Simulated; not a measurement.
Se+, 33 electrons, occupied as [Ar] 3d10 4s2 4p2.5 4d0.5 (fractional occupations, a model configuration). All-electron calculation, Dirac Kohn-Sham, PBEsol, spin-unpolarised, spherical densities, point nucleus; open shells fill j = l - 1/2 first. Program: a radial shooting solver on a logarithmic mesh with Libxc functionals.

X-ray form factor f0, the Fourier transform of the density (f0(0) = 33):

sin(theta)/lambda (1/angstrom)  f0 (electrons)
0.05                                    32.351
0.1                                     30.801
0.15                                    28.893
0.2                                     26.925
0.25                                    25.056
0.3                                     23.341
0.4                                     20.310
0.5                                     17.633
0.6                                     15.228
0.8                                     11.366
1                                        8.833
1.25                                     7.051
1.5                                      6.069
2                                        4.774

The calculation behind this took 0.14 s (wall time) on one thread (processor not recorded).
